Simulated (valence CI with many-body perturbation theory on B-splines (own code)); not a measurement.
## E1 line list for Hs27+

Calculated by relativistic CI+MBPT: three valence electrons over a frozen Dirac-Fock core [Xe] 4f14 5d10, radial functions for each j: 8 s, 8 p, 9 d, 9 f, 6 g, 3 h, 2 i, with the one-electron correlation potential Σ1 (screened to all orders), the two-electron term Σ2, the three-electron term Σ3, Breit, model QED; selected single and double excitations, second order for the rest (own B-spline code, finite nucleus).

The last digits are not significant, and no measured levels were compared; by estimate large intervals hold to a few tenths of a per cent, small ones and those within an open d or f shell to about a per cent. Core correlation moves these levels by up to 10000 cm⁻¹, and in measured spectra 5 to 20 % of such shifts remained as error; rates that hang on mixing are uncertain with them. The start configuration was taken from a lighter ion of the sequence.

Lines 51 to 100 of 229 in falling wavelength, among levels below 185260 cm⁻¹, chosen from the strongest by gf and those to the six lowest levels. Wavelengths and rates use the calculated energies. Electric multipoles are in the length gauge, E1 and E2 with the static RPA response of the core. Weak lines are less certain than strong ones. Lines between different terms over intervals too small for the method are left out, as are lines whose strength nearly cancels. Where a level lies close to another of its J and parity, the split of strength between their lines is uncertain. The highest levels of a list are the least certain.

Levels are named by their leading jj configuration (3d3/2^4 stands for four electrons in 3d with j = 3/2), which in mixed levels can hold well under half, so a name can repeat and another be missing. Letters in brackets count levels of one name in rising energy.

```csv
λ vac (Å),Upper,Lower,A (s⁻¹),log gf,Branch %
3656,(5f5/2 5f7/2^2) J=7/2 [a],(5f5/2 5f7/2 6s) J=5/2 [a],9.79e+02,-4.80,6.2
3645,(5f7/2^3) J=15/2,(5f7/2^2 6s) J=13/2,5.35e+02,-4.77,6.6
3601,(5f5/2 5f7/2^2) J=7/2 [b],(5f5/2 5f7/2 6s) J=7/2 [b],5.20e+02,-5.09,0.6
3549,(5f7/2^2 6s) J=11/2,(5f5/2 5f7/2^2) J=11/2 [a],2.30e+03,-4.28,2.4
3543,(5f5/2 6s^2) J=5/2,(5f5/2^2 6s) J=5/2,9.55e+02,-4.97,18.8
3485,(5f5/2 5f7/2 6s) J=9/2 [b],(5f5/2^2 5f7/2) J=9/2 [a],1.57e+03,-4.54,3.1
3455,(5f5/2^2 5f7/2) J=9/2 [a],(5f5/2^2 6s) J=9/2,1.40e+02,-5.60,5.6
3442,(5f5/2 5f7/2 6s) J=3/2 [b],(5f5/2^2 5f7/2) J=5/2 [b],2.35e+03,-4.78,1.2
3420,(5f5/2 5f7/2 6s) J=3/2 [b],(5f5/2^2 5f7/2) J=3/2 [b],1.45e+03,-4.99,0.8
3356,(5f5/2 5f7/2 6s) J=11/2 [a],(5f5/2^2 5f7/2) J=11/2 [a],4.36e+02,-5.05,11.8
3281,(5f5/2^2 5f7/2) J=5/2 [a],(5f5/2^2 6s) J=3/2,2.94e+02,-5.55,9.5
3280,(5f5/2 5f7/2^2) J=13/2 [b],(5f5/2 5f7/2 6s) J=11/2 [b],3.98e+03,-4.05,67.5
3270,(5f5/2^2 6s) J=9/2,(5f5/2^3) J=9/2,1.09e+03,-4.76,98.6
3255,(5f7/2^2 6s) J=5/2,(5f5/2 5f7/2^2) J=5/2 [a],6.71e+03,-4.19,6.6
3231,(5f5/2^2 5f7/2) J=3/2 [a],(5f5/2^2 6s) J=3/2,9.01e+01,-6.25,5.1
3127,(5f5/2 5f7/2^2) J=11/2 [a],(5f5/2 5f7/2 6s) J=9/2 [b],5.18e+02,-5.04,11.6
3075,(5f5/2 5f7/2^2) J=5/2 [b],(5f5/2 5f7/2 6s) J=3/2 [b],1.65e+03,-4.85,1.8
3049,(5f7/2^2 6s) J=7/2,(5f5/2 5f7/2^2) J=9/2 [a],4.58e+03,-4.29,4.5
3039,(5f5/2 5f7/2 6s) J=9/2 [a],(5f5/2^2 5f7/2) J=11/2 [a],9.29e+02,-4.89,27.1
3012,(5f5/2 5f7/2 6s) J=7/2 [b],(5f5/2^2 5f7/2) J=9/2 [a],4.66e+03,-4.29,5.9
2946,(5f5/2 5f7/2 6s) J=13/2,(5f5/2^2 5f7/2) J=13/2,1.04e+03,-4.72,39.2
2873,(5f5/2 5f7/2 6s) J=3/2 [a],(5f5/2 6s^2) J=5/2,2.21e+03,-4.96,6.6
2869,(5f5/2 6s^2) J=5/2,(5f5/2^2 6s) J=3/2,1.48e+03,-4.96,29.1
2839,(5f7/2^2 6s) J=13/2,(5f5/2 5f7/2^2) J=13/2 [a],2.33e+03,-4.40,6.8
2821,(5f5/2^2 5f7/2) J=7/2 [b],(5f5/2^2 6s) J=5/2,9.86e+02,-5.03,31.9
2795,(5f5/2 5f7/2^2) J=11/2 [b],(5f5/2 5f7/2 6s) J=13/2,3.49e+02,-5.31,1.1
2745,(5f7/2^3) J=11/2,(5f7/2^2 6s) J=11/2,3.73e+03,-4.30,3.8
2715,(5f5/2 5f7/2^2) J=3/2 [b],(5f5/2 5f7/2 6s) J=5/2 [b],3.38e+03,-4.83,1.5
2712,(5f5/2 5f7/2^2) J=9/2 [a],(5f5/2 5f7/2 6s) J=9/2 [a],5.34e+02,-5.23,3.8
2711,(5f5/2 5f7/2 6s) J=5/2 [b],(5f5/2^2 5f7/2) J=7/2 [a],2.89e+03,-4.72,13.5
2672,(5f5/2 5f7/2^2) J=5/2 [a],(5f5/2 5f7/2 6s) J=7/2 [b],6.82e+02,-5.36,3.3
2655,(5f5/2^2 5f7/2) J=9/2 [a],(5f5/2^2 6s) J=7/2,3.85e+02,-5.39,15.3
2593,(5f7/2^2 6s) J=5/2,(5f5/2 5f7/2^2) J=3/2 [a],1.15e+04,-4.16,11.4
2585,(5f5/2 5f7/2 6s) J=1/2,(5f5/2^2 5f7/2) J=3/2 [b],2.28e+04,-4.34,13.4
2582,(5f5/2 5f7/2 6s) J=5/2 [b],(5f5/2^2 5f7/2) J=3/2 [a],1.20e+04,-4.14,55.9
2571,(5f5/2 5f7/2 6s) J=1/2,(5f5/2^2 5f7/2) J=1/2,6.36e+03,-4.90,3.7
2537,(5f5/2 5f7/2^2) J=9/2 [b],(5f5/2 5f7/2 6s) J=7/2 [b],9.86e+02,-5.02,2.6
2503,(5f7/2^2 6s) J=3/2,(5f5/2 5f7/2^2) J=5/2 [a],1.81e+04,-4.17,4.1
2477,(5f7/2^2 6s) J=5/2,(5f5/2 5f7/2^2) J=7/2 [b],2.21e+03,-4.91,2.2
2456,(5f5/2 5f7/2^2) J=5/2 [a],(5f5/2 5f7/2 6s) J=5/2 [a],8.73e+02,-5.32,4.2
2422,(5f5/2^2 5f7/2) J=7/2 [c],(5f5/2 5f7/2 6s) J=7/2 [b],4.61e+03,-4.49,10.0
2381,(5f5/2 5f7/2^2) J=7/2 [b],(5f5/2 5f7/2 6s) J=9/2 [a],2.85e+03,-4.71,3.1
2378,(5f7/2^2 6s) J=9/2,(5f5/2^2 5f7/2) J=9/2 [b],1.06e+03,-5.05,3.6
2350,(5f5/2 5f7/2 6s) J=7/2 [a],(5f5/2^3) J=5/2,6.40e+01,-6.37,0.5
2328,(5f5/2 5f7/2 6s) J=11/2 [b],(5f5/2^2 5f7/2) J=13/2,4.59e+03,-4.35,28.4
2317,(5f5/2 5f7/2^2) J=5/2 [b],(5f5/2 5f7/2 6s) J=3/2 [a],1.39e+03,-5.17,1.5
2277,(5f5/2 5f7/2^2) J=9/2 [b],(5f5/2 5f7/2 6s) J=9/2 [b],4.09e+03,-4.50,10.9
2251,(5f5/2^2 5f7/2) J=3/2 [b],(5f5/2^2 6s) J=5/2,8.59e+03,-4.58,87.2
2243,(5f5/2^2 5f7/2) J=7/2 [c],(5f5/2 5f7/2 6s) J=5/2 [a],1.48e+03,-5.05,3.2
2234,(5f7/2^2 6s) J=11/2,(5f5/2 5f7/2^2) J=13/2 [a],1.19e+04,-3.97,12.5
```

Problem. How does gf follow from A for the line at 2715 Å?

Solution. gf = 1.4992 × (2J+1)_upper × A / σ², with σ = 36836 cm⁻¹ and 2J+1 = 4: gf = 1.49e-05.

Timing: a run of the calculation behind this needed 2.9 min on one thread of Intel Xeon Platinum 8488C (Sapphire Rapids). The host was shared with other jobs.
